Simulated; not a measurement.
Po, configuration [Xe] 4f13.5 5d10 6s2 6p4.5 (fractional occupations, a model configuration).

All-electron calculation, Dirac Kohn-Sham, PBEsol, spin-unpolarised, spherical densities, finite nucleus; open shells fill j = l - 1/2 first; Fermi nuclear charge, rms radius 5.5628 fm. Program: a radial shooting solver on a logarithmic mesh with Libxc functionals.

Energy parts (Ry):
part                        energy
total                  -44462.9488
kinetic                 52169.5023
electron-nucleus      -112830.7682
Hartree                 16999.2918
exchange-correlation     -800.9746

Orbitals (lengths in bohr, moments of r in powers of bohr; r(max) is where P^2 peaks):
orbital  occ.  eigenvalue (Ry)   <1/r>    r(max)       <r^4>      <r>  small-component weight
1s1/2       2        -6836.382   105.1  0.009483   3.142e-07  0.01555                1.03e-01
2s1/2       2        -1233.517   26.11   0.05550  0.00004454  0.06470                2.39e-02
2p1/2       2        -1186.440   26.07   0.04041  0.00002607  0.05292                2.40e-02
2p3/2       4        -1006.029   20.52   0.04836  0.00004328  0.06209                2.10e-02
3s1/2       2        -300.0195   9.565    0.1562    0.001601   0.1682                8.08e-03
3p1/2       2        -278.5634   9.480    0.1453    0.001380   0.1587                8.04e-03
3p3/2       4        -238.0355   8.024    0.1613    0.002001   0.1754                7.15e-03
3d3/2       4        -202.7195   7.925    0.1250    0.001301   0.1521                7.04e-03
3d5/2       6        -194.1588   7.607    0.1293    0.001453   0.1572                6.80e-03
4s1/2       2        -70.29330   4.079    0.3500     0.03432   0.3697                2.82e-03
4p1/2       2        -60.89496   3.972    0.3470     0.03584   0.3699                2.73e-03
4p3/2       4        -50.79425   3.468    0.3791     0.05089   0.4047                2.39e-03
4d3/2       4        -35.46641   3.278    0.3692     0.05718   0.4069                2.19e-03
4d5/2       6        -33.57658   3.166    0.3788     0.06334   0.4178                2.10e-03
4f5/2       6        -13.64493   2.852    0.3312     0.08561   0.4231                1.75e-03
4f7/2     7.5        -13.19958   2.809    0.3356     0.09033   0.4289                1.71e-03
5s1/2       2        -12.93234   1.733    0.7508      0.7511   0.8050                8.04e-04
5p1/2       2         -9.58884   1.616    0.7824      0.9781   0.8523                7.17e-04
5p3/2       4         -7.54286   1.430    0.8567       1.445   0.9383                6.06e-04
5d3/2       4         -2.79093   1.166    0.9705       3.548    1.132                4.19e-04
5d5/2       6         -2.52538   1.123    0.9988       4.092    1.171                3.94e-04
6s1/2       2         -1.29583  0.6420     1.764       32.61    2.022                1.39e-04
6p1/2       2         -0.58106  0.5205     2.051       81.94    2.473                9.05e-05
6p3/2     2.5         -0.38871  0.4445     2.338       153.3    2.865                6.61e-05

The highest occupied level is 6p3/2 at -5.289 eV. The density falls to 0.001 e/bohr^3 at r = 4.68 bohr.

Cost: the calculation behind this took 0.22 s on one thread (processor not recorded).
